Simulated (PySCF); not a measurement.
## Structure revision by computed shifts

A compound C5H5NO2Si gives the data below (simulated from a calculation) and was assigned the structure `N#Cc1ccc(O[SiH3])o1`.

¹³C{¹H} NMR (computed): δ 177.0 (C), 152.8 (CH), 118.8 (CH), 103.2 (CH), 90.1 (C).

¹H NMR (400 MHz, computed): δ 8.41 (m, 1H), 6.79 (m, 1H), 5.37 (d, 1H), 2.54 (br s, 1H), 2.08 (d, 1H).

Computational details: PBE0/pcSseg-1 with gauge-including orbitals, geometry: GFN2-xTB, in PySCF 2.14 (isolated molecule, single conformer, non-relativistic).

References, each an isolated molecule treated in the same way: ¹H, ¹³C against TMS.

(1) Compare with the shifts computed for the proposed structure, pairing carbons in order of shift.

(2) Which isomer fits?

Results:

(1) Atoms are numbered as in `[N:1]#[C:2][c:3]1[cH:4][cH:5][c:6]([O:7][SiH3:8])[o:9]1`; H(Xn) means a hydrogen on atom n.

```csv
atom,computed for proposal,given list,difference
C6,165.5,177.0,-11.5
C4,136.3,152.8,-16.5
C3,121.8,118.8,+3.0
C2,116.7,103.2,+13.5
C5,94.1,90.1,+4.0
```

The rms difference is 11.1 ppm and the largest -16.5 ppm at C4 (aromatic CH). The carbon types in order of shift don't match either: C, CH, C, C, CH for the proposal against C, CH, CH, CH, C in the data. The proposal doesn't fit.

(2) SMILES C#C[Si@H](O)c1ccno1.

- Carbon types of the structure: 2 × C, 3 × CH, leaving 2 H on heteroatoms.
- δC 152.8: aromatic CH next to a ring nitrogen; the adjacent pyridine-type nitrogen withdraws density from it.
- δC 118.8: aromatic CH.
- δC 103.2: terminal alkyne carbon; sp carbons lie upfield of alkene carbons because the cylindrical π system leaves one tensor component strongly shielded.
- δC 90.1: alkyne carbon; sp carbons lie upfield of alkene carbons because the cylindrical π system leaves one tensor component strongly shielded.

Other isomers checked: C#Cc1ncc(O[SiH3])o1 (rms 12.9 ppm); C#C/C=C(/C#N)O[SiH2]O (rms 21.5 ppm).

The data come from this structure; uniqueness wasn't tested.

OH and NH positions are those of a molecule without intermolecular hydrogen bonds; in solution they move with solvent, concentration and temperature, and exchange usually removes their couplings. Shifts are as computed. Against solution values, carbons near 30 ppm lie about +3 ppm off and those near 130 ppm about +5 ppm. Of 1211 compounds with measured shifts, 218 miss one by over three times the rms of a fit or turn the order of signals round; such compounds aren't used in these exercises. Multiplicities follow the n + 1 count of equivalent neighbours, as no J values were calculated; m marks all less simple cases, F and P coupling included.

Cost: 4 timed runs behind this (PBE0/pcSseg-1 NMR shielding; inputs of 14 atoms) took 24 to 32 s of wall time each, on one thread of various Arm Neoverse and Intel Xeon processors. The hosts were shared with other jobs.
